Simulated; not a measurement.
Reactions of `NC[SiH2]N`.

Program: an electronic-structure code. Geometries: PBE0-D4/def2-TZVP. ΔE: electronic, gas phase. CCSD(T)/CBS is the MP2 limit (def2-TZVPP, def2-QZVPP) plus CCSD(T) − MP2 in def2-TZVPP, frozen cores. This one scheme is used for every species. One conformer a species, not always the lowest.

(1) Order these by ΔE at CCSD(T)/CBS, lowest first. (Estimate.)
A. `NC[SiH2]N` + `C=N` → `C=N[SiH2]N` + CH₃NH₂
B. `NC[SiH2]N` → CH₃NH₂ + `N[SiH]`
C. `NC[SiH2]N` + `N[SiH](O)[Si](N)(O)O` → `N[SiH2][Si](N)(O)O` + `NC[SiH](N)O`
D. `NC[SiH2]N` + `N[SiH](N)Cl` → `N[SiH2]N[SiH](N)Cl` + CH₃NH₂
E. `NC[SiH2]N` + `OB([SiH3])OCF` → `NC[SiH](N)O` + `FCOB[SiH3]`
F. `NC[SiH2]N` → `NCN` + `[SiH2]`
G. `NC[SiH2]N` + PH₃ → `NC[SiH2]P` + NH₃
H. `NC[SiH2]N` → `NCN[SiH3]`

Largest T1 diagnostic: 0.015, for `N[SiH]`.

Answers

(1) D (-20.1 kcal/mol), A (-13.1 kcal/mol), C (-0.9 kcal/mol), E (+4.2 kcal/mol), G (+6.5 kcal/mol), H (+11.5 kcal/mol), B (+35.3 kcal/mol), F (+78.6 kcal/mol).

Wall-clock times of runs on species here: CCSD(T)/def2-TZVPP single point (18 runs), 0.35 s to 3.5 min each. They ran on 2 to 4 threads of various AMD EPYC, Arm Neoverse and Intel Xeon processors (where recorded), plus one NVIDIA H100 GPU for 3 of the runs. Some shared hosts and GPUs; development build.
